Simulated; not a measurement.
The americium ion Am19+, 76 electrons, occupied as [Xe] 4f14 5d8 (the NIST ground configuration).

Method: Dirac Kohn-Sham, PBE, spin-unpolarised, spherical densities, finite nucleus; open shells fill j = l - 1/2 first; Fermi nuclear charge, rms radius 5.9048 fm; computed with a radial shooting solver on a logarithmic mesh with Libxc functionals.

Energy parts (eV):
part                       energy
total                  -826707.03
kinetic                1029714.03
electron-nucleus      -2118897.52
Hartree                 275884.32
exchange-correlation    -13407.86

Orbitals (lengths in bohr, moments of r in powers of bohr; <r^-3> diverges for s and p1/2; r(90%) holds 90 % of the orbital's charge):
orbital  occ.  eigenvalue (eV)  r(90%)  <r^-3>      <r>  small-component weight
1s1/2       2        -125479.5  0.0242       -  0.01302                1.37e-01
2s1/2       2        -24049.74  0.0853       -  0.05380                3.26e-02
2p1/2       2        -23259.27  0.0737       -  0.04333                3.28e-02
2p3/2       4        -18765.00  0.0878   39730  0.05398                2.73e-02
3s1/2       2        -6429.844   0.207       -   0.1402                1.12e-02
3p1/2       2        -6063.275   0.199       -   0.1314                1.12e-02
3p3/2       4        -5018.453   0.225   10000   0.1505                9.61e-03
3d3/2       4        -4433.805   0.201    1786   0.1295                9.50e-03
3d5/2       6        -4225.617   0.209    1348   0.1351                9.11e-03
4s1/2       2        -1956.954   0.434       -   0.3034                4.14e-03
4p1/2       2        -1788.755   0.436       -   0.3009                4.05e-03
4p3/2       4        -1510.593   0.487    2702   0.3378                3.43e-03
4d3/2       4        -1241.936   0.492   456.8   0.3328                3.22e-03
4d5/2       6        -1191.131   0.507   335.3   0.3436                3.08e-03
4f5/2       6        -838.0026   0.506   84.95   0.3286                2.74e-03
4f7/2       8        -824.2899   0.514   79.20   0.3338                2.68e-03
5s1/2       2        -727.5361   0.862       -   0.6138                1.44e-03
5p1/2       2        -658.8018   0.892       -   0.6316                1.36e-03
5p3/2       4        -584.9970   0.984   727.5   0.6986                1.16e-03
5d3/2       4        -480.2931    1.07   111.4   0.7471                1.01e-03
5d5/2       4        -467.9961    1.09   82.10   0.7663                9.68e-04
6s1/2       0        -364.3043    1.55       -    1.120                5.94e-04
6p1/2       0        -335.7058    1.62       -    1.168                5.57e-04
6p3/2       0        -309.9913    1.74   260.7    1.262                5.00e-04

The highest occupied level is 5d5/2 at -468.00 eV. For comparison, the ionisation energy in NIST's Atomic Spectra Database is 481 eV (theoretical). In exact Kohn-Sham theory the highest level is minus the ionisation energy; the functional's error, spin-orbit coupling or QED terms that a run lacks, the filling of open shells and the uncertainty of a tabulated value can all part the two. The density falls to 0.001 e/bohr^3 at r = 1.79 bohr. Summed over all electrons, <r^2> = 13.54 bohr^2, which gives a Langevin (diamagnetic) susceptibility term of -10.7 x 10^-6 cm^3/mol.

Beside tabulated values, note that spin-unpolarised runs miss the spin-polarisation part of the exchange energy of open shells.

Timing: the run behind this took 0.15 s (wall time) on one thread (processor not recorded).
